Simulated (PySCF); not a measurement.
**How methods differ on the ionisation energy of Rn⁺**

Rn⁺ [Xe] 4f14 5d10 6s2 6p5 (2P) → Rn²⁺ [Xe] 4f14 5d10 6s2 6p4 (3P), as a difference of total energies. Calculation: PySCF 2.14, in aug-cc-pVTZ-PP with one added diffuse shell each of d, f type with ECP60MDF (6s5p5d3f, 67 functions); scalar relativity through the core potential. Correlated levels: valence: 5s2 5p6 5d10 frozen. The calculations carry no spin-orbit coupling.

```json
{"method": "UHF", "ionisation energy (eV)": "18.848"}
{"method": "LDA", "ionisation energy (eV)": "20.168"}
{"method": "PBE", "ionisation energy (eV)": "19.829"}
{"method": "PBE0", "ionisation energy (eV)": "19.869"}
{"method": "r2SCAN", "ionisation energy (eV)": "19.824"}
{"method": "MN15", "ionisation energy (eV)": "19.787"}
{"method": "M06-L", "ionisation energy (eV)": "19.628"}
{"method": "CAM-B3LYP", "ionisation energy (eV)": "19.999"}
{"method": "wB97X-V", "ionisation energy (eV)": "19.950"}
{"method": "MP2 (valence)", "ionisation energy (eV)": "19.536"}
{"method": "SCS-MP2 (valence)", "ionisation energy (eV)": "19.540"}
```

Question: How much does correlation contribute at MP2 (valence)?

Answer: 19.536 − (18.848) = 0.688 eV, measured against UHF.

Spin-orbit coupling is strong in these open shells (close to jj coupling). The scalar numbers leave it out and a first-order estimate fails, so it can dominate the gap to the real levels.

Errors of the correlated levels include the incompleteness of this basis and the frozen core.

For comparison: 18.99 ± 0.06 eV (theoretical estimate listed by NIST; NIST Atomic Spectra Database, ionization energies).
